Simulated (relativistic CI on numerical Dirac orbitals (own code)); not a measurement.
Ac III: sensitivity of the levels to the model

Base calculation: Dirac-Coulomb-Breit CI, orbitals from a KLI potential per configuration, model QED (radiative potential, 1s self-energy scaled to tabulated hydrogen-like ionisation energies), valence Slater integrals scaled by 0.85, P86 correlation energy added to each configuration.

CI space (outside the closed core [Rn]): 7s, 6d, 7p, 5f, 7d, 7f, 8s, 8p, 6f, 9s, 8d, 9p, 5g, 10s, 9d, 11s. Levels of other configurations are missing.

Variants: (1) valence Slater integrals scaled by 0.75; (2) no correlation estimate; (3) QED terms removed; (4) non-relativistic limit. Shifts of the energy above 6d ²D3/2, in cm⁻¹, for the lowest level and the first level of each name with at least 55 % of one term (blank where a level changes its place among those of its configuration and J or its character, or is not in the variant):

| Level | Base | Δ(1) | Δ(2) | Δ(3) | Δ(4) |
| --- | --- | --- | --- | --- | --- |
| 6d ²D3/2 | 0.0 | 0.0 | 0.0 | 0.0 | 0.0 |
| 7s ²S1/2 | 102.3 | 0.0 | -2175.8 | -173.2 | +22005.0 |
| 6d ²D5/2 | 2364.1 | 0.0 | +0.4 | -9.3 | -2364.1 |
| 5f ²F°5/2 | 27212.6 | 0.0 | +2558.5 | +93.3 | -30148.2 |
| 7p ²P°1/2 | 28873.2 | 0.0 | -3156.1 | -54.5 | +16669.0 |
| 5f ²F°7/2 | 29219.2 | 0.0 | +2557.5 | +82.2 | -32154.8 |
| 7p ²P°3/2 | 36277.1 | 0.0 | -3155.5 | -57.6 | +9265.1 |
| 8s ²S1/2 | 66531.1 | 0.0 | -4143.4 | -99.6 | +14014.4 |
| 7d ²D3/2 | 69946.4 | 0.0 | -3831.2 | -43.1 | +8363.3 |
| 7d ²D5/2 | 70910.8 | 0.0 | -3831.4 | -45.3 | +7398.9 |
| 8p ²P°1/2 | 77919.3 | 0.0 | -4753.0 | -54.1 | +12430.4 |
| 6f ²F°5/2 | 79931.7 | 0.0 | -4256.8 | -43.4 | +7204.0 |
| 6f ²F°7/2 | 80268.5 | 0.0 | -4255.9 | -44.1 | +6867.3 |
| 8p ²P°3/2 | 80884.8 | 0.0 | -4753.2 | -56.0 | +9464.9 |
| 9s ²S1/2 | 93825.9 | 0.0 | -5051.7 | -74.8 | +11734.8 |
| 8d ²D3/2 | 95994.8 | 0.0 | -5157.5 | -49.3 | +9146.9 |
| 8d ²D5/2 | 96477.0 | 0.0 | -5157.7 | -50.2 | +8664.7 |
| 9p ²P°1/2 | 99573.7 | 0.0 | -5376.2 | -54.2 | +11025.1 |
| 5g ²G9/2 | 99645.7 | 0.0 | -7357.7 | -54.2 | +9538.7 |
| 5g ²G7/2 | 99651.5 | 0.0 | -7357.7 | -54.2 | +9532.9 |
| 7f ²F°5/2 | 100873.8 | 0.0 | -5452.9 | -47.9 | +8383.8 |
| 7f ²F°7/2 | 101019.9 | 0.0 | -5452.7 | -48.3 | +8237.8 |

For a near-neutral ion this model can misplace configurations by up to about 10,000 cm⁻¹ (more where the count of f electrons changes) and terms by 10 to 25 % of their spread. Rates follow the energies as ν³ (E1, M1) or ν⁵ (E2), so they and the lifetimes can be off by large factors. The fine structure of a lone outer electron comes out too small, for d and f at times inverted, and misplaced configurations move strength between like terms. 6 of the 6 excited levels that our extract of the measured tables holds in this range could be paired (the sources list more); they are missed by 2020 cm⁻¹ on average and 3656 at most, and levels without a partner can miss by more. The computed lowest level isn't the tabulated ground level, which NIST ASD gives as 7s 2S1/2.

Ionisation energy from the two ground configurations alone: base 17.24 eV; no correlation estimate 16.6 eV; QED terms removed 17.25 eV. The NIST ASD value (semi-empirical) is 17.436 eV.

Time and hardware: 5 timed runs behind this needed 1.7 to 2.7 s of wall time each (median 2.4 s), on one thread of AMD EPYC 9R45 (Zen 5), where recorded. Some hosts were shared with other jobs, which can slow a run.
